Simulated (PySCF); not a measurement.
## SiGeH3Cl

SiGeH3Cl is a germylene (divalent Ge1, bonded to 1 Cl + 1 Si), neutral, singlet. The structure, one conformer, was relaxed in the gas phase by PBE0-D3(BJ)/def2-SVP. No frequency run checks that it is a minimum.

The lowest triplet lies only 1.16 eV up at this geometry (Tamm-Dancoff CAM-B3LYP/def2-SVPD). Shieldings at and next to the centre that carries it rest on this small gap and are unreliable.

SMILES: [SiH3][Ge][Cl]

```xyz
6

Ge   -1.918    0.124   -0.215
Si    0.554    0.381   -0.221
Cl   -1.770   -1.742    0.951
H     1.033    0.456    1.197
H     1.166   -0.823   -0.869
H     1.030    1.603   -0.946
```
(Å; atoms numbered from 1)

Shieldings: GIAO PBE0/pcSseg-2. Shifts are against computed references at the same level: H TMS (σ 31.24 ppm), Si TMS (σ 341.3 ppm). Core levels by delta-SCF with SCAN, pcX-2 on the ionised atom and pcseg-1 elsewhere, spin-free X2C (2p3/2 is the spin-free 2p value less a third of a first-order spin-orbit splitting); from the vacuum level, for chosen atoms.

(1) Give the shieldings and core levels atom by atom.

(2) By CAM-B3LYP/def2-SVPD (TDDFT singlets, Tamm-Dancoff triplets, ionisation by delta-SCF), where does absorption start, and what does vertical ionisation take?

Results:

(1) 
```json
{"atoms": "Ge1", "bonded to": "1 Cl + 1 Si", "σ (ppm)": "-655.0", "δ (ppm)": "-", "core level (eV)": "-"}
{"atoms": "Si2", "bonded to": "1 Ge + 3 H", "σ (ppm)": "428.8", "δ (ppm)": "-87.6", "core level (eV)": "2p3/2 106.32"}
{"atoms": "Cl3", "bonded to": "1 Ge", "σ (ppm)": "252.9", "δ (ppm)": "-", "core level (eV)": "2p3/2 205.42"}
{"atoms": "H4 H5 H6", "bonded to": "1 Si", "σ (ppm)": "27.64", "δ (ppm)": "3.60", "core level (eV)": "-"}
```

Values are those of this one static structure, with the three H of a rotating XH3 group averaged; atoms that internal rotation interchanges would show their mean in an NMR spectrum.

(2) The lowest singlet lies at 1.90 eV (f 0.002), the strongest of the first 6 at 5.91 eV (f 0.231), the lowest triplet at 1.16 eV; vertical ionisation takes 8.73 eV.

Shieldings and excitations lack spin-orbit coupling, which matters at and next to atoms heavier than Zn.

Run times: 3 timed runs behind this (inputs of 6 atoms) took 9.3 to 30 s of wall time each, on one thread of Arm Neoverse N1. Of these: PBE0/pcSseg-2 NMR shielding, 30 s; TDDFT CAM-B3LYP/def2-SVPD, 30 s. The times give a sense of scale, and aren't a controlled comparison. The hosts were shared, so the times are rough.
